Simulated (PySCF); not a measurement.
Choosing a molecule for a target property.

Species are written as SMILES; each is one conformer at its optimised geometry, gas phase, non-relativistic unless stated. Electronic properties by PySCF.

Dipoles, sizes and rotational constants follow the conformer. The torsions of the flexible species, by atom-mapped SMILES:
- `[CH3:1][CH2:2][c:3]1[cH:4][n:5][n:6]([SiH3:7])[n:8]1`: C1–C2–C3–C4 86°
- `[CH3:1][CH2:2][C@H:3]1[CH2:4][S@:5](=[O:6])[CH2:7]1`: C1–C2–C3–C4 179°
- `[CH3:1]/[CH:2]=[CH:3]\[P:4]1[CH:5]=[CH:6][CH:7]([F:8])[CH:9]=[CH:10]1`: C2–C3–P4–C5 175°
- `[CH3:1][CH2:2][PH:3][c:4]1[cH:5][cH:6][c:7]([F:8])[cH:9][cH:10]1`: C1–C2–P3–C4 -168°, C2–P3–C4–C5 104°
- `[CH3:1][CH2:2][O:3]/[C:4](=[CH:5]\[SiH3:6])[SiH2:7][CH2:8][Cl:9]`: C1–C2–O3–C4 178°, C2–O3–C4–C5 166°, O3–C4–Si7–C8 -179°, C4–Si7–C8–Cl9 -67°
- `[SiH3:1][NH:2][SiH2:3][O:4][c:5]1[cH:6][cH:7][cH:8][cH:9][cH:10]1`: Si1–N2–Si3–O4 -178°, N2–Si3–O4–C5 -177°, Si3–O4–C5–C6 -3°

The conformers of `[SiH3]O[SiH2][C@@H]1CC[C@H](Cl)C1` aren't listed.

**Question.** Wanted: smallest rotational constant above 1 GHz (GFN2-xTB) and dipole moment below 2.7 D (PBE0/pcSseg-1), at GFN2-xTB geometries. Which candidate meets both?
A. `CC[C@H]1C[S@](=O)C1`
B. `CCPc1ccc(F)cc1`
C. `CCc1cnn([SiH3])n1`
D. `CCO/C(=C\[SiH3])[SiH2]CCl`
E. `[SiH3]N[SiH2]Oc1ccccc1`
F. `C/C=C\P1C=CC(F)C=C1`
G. `[C-]#[N+]C(F)(F)F`

**Answer.** G. Computed values:
| species | smallest rotational constant | dipole moment |
| --- | --- | --- |
| [SiH3]N[SiH2]Oc1ccccc1 | 0.339 GHz | 0.24 D |
| CCO/C(=C\[SiH3])[SiH2]CCl | 0.408 GHz | 3.04 D |
| CCPc1ccc(F)cc1 | 0.490 GHz | 1.61 D |
| C/C=C\P1C=CC(F)C=C1 | 0.548 GHz | 2.29 D |
| CCc1cnn([SiH3])n1 | 0.851 GHz | 0.42 D |
| CC[C@H]1C[S@](=O)C1 | 1.171 GHz | 4.13 D |
| [C-]#[N+]C(F)(F)F | 3.214 GHz | 0.76 D |

**Question.** Wanted: HOMO energy above -7 eV (PBE0/pcSseg-1) and HOMO–LUMO gap below 8.7 eV (PBE0/pcSseg-1), at GFN2-xTB geometries. Which candidate meets both?
A. `[SiH3]O[SiH2][C@@H]1CC[C@H](Cl)C1`
B. `[C-]#[N+]C(F)(F)F`
C. `CCC1=NN([SiH3])N=C1`
D. `O=[S@]1C[C@H](CC)C1`

**Answer.** D. Computed values:
```
                          species  HOMO energy  HOMO–LUMO gap
                [C-]#[N+]C(F)(F)F    -10.02 eV        9.17 eV
[SiH3]O[SiH2][C@@H]1CC[C@H](Cl)C1     -8.01 eV        8.18 eV
              CCC1=NN([SiH3])N=C1     -7.49 eV        7.27 eV
              O=[S@]1C[C@H](CC)C1     -6.47 eV        6.90 eV
```

Cost: 8 timed runs behind this (PBE0/pcSseg-1 NMR shielding; inputs of 6 to 22 atoms) took 5.4 s to 2.8 min of wall time each (median 64 s), on one thread of various Arm Neoverse and Intel Xeon processors (where recorded). Some hosts were shared with other jobs, which can slow a run.
